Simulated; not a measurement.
No44+, configuration [Kr] 4d10 4f12. All-electron calculation, Dirac Kohn-Sham, PBE, spin-unpolarised, spherical densities, finite nucleus; open shells fill j = l - 1/2 first; Fermi nuclear charge, rms radius 5.9 fm (estimated from 0.836 A^(1/3) + 0.57 fm). Program: a radial shooting solver on a logarithmic mesh with Libxc functionals.

Normalised radial functions P(r) = r R(r) (large component), r in bohr:

r            4s1/2    4p1/2    5p1/2
0.0009349   0.4011   0.0942   0.0564
0.001208    0.4590   0.1166   0.0698
0.001547    0.5169   0.1440   0.0862
0.001999    0.5748   0.1798   0.1076
0.002582    0.6250   0.2257   0.1351
0.003336    0.6587   0.2845   0.1702
0.004309    0.6636   0.3592   0.2148
0.005566    0.6238   0.4526   0.2706
0.00719     0.5212   0.5657   0.3379
0.009287    0.3388   0.6952   0.4148
0.0119      0.0788   0.8250   0.4913
0.01537    -0.2621   0.9383   0.5570
0.01986    -0.6253   0.9852   0.5813
0.02565    -0.9076   0.9001   0.5245
0.03314    -0.9615   0.6119   0.3440
0.0428     -0.6471   0.0859   0.0217
0.05529     0.0546  -0.6048  -0.3907
0.07142     0.9081  -1.2149  -0.7305
0.09153     1.3981  -1.3630  -0.7549
0.1182      1.0425  -0.7521  -0.2905
0.1527     -0.2282   0.5283   0.5216
0.1973     -1.6831   1.8077   1.0899
0.2548     -2.3164   2.2851   0.7611
0.3292     -1.8362   1.7816  -0.4344
0.4252     -0.9054   0.8931  -1.5557
0.5493     -0.2657   0.2733  -1.6703
0.7039     -0.0447   0.0491  -0.9750
0.9093     -0.0033   0.0040  -0.2970
1.175      -0.0001   0.0001  -0.0427
1.517      0.0000   0.0000  -0.0024

4s1/2: eigenvalue -3638.4 eV, 3 radial nodes at r = 0.0127, 0.0544, 0.147 bohr, <r> = 0.265 bohr, 90 % of the charge inside 0.379 bohr. 4p1/2: eigenvalue -3444.2 eV, 2 radial nodes at r = 0.0443, 0.139 bohr, <r> = 0.261 bohr, 90 % of the charge inside 0.378 bohr. 5p1/2 (empty): eigenvalue -1796.6 eV, 3 radial nodes at r = 0.0434, 0.130, 0.303 bohr, <r> = 0.492 bohr, 90 % of the charge inside 0.690 bohr.

The calculation behind this took 0.17 s of wall time on one thread (processor not recorded).
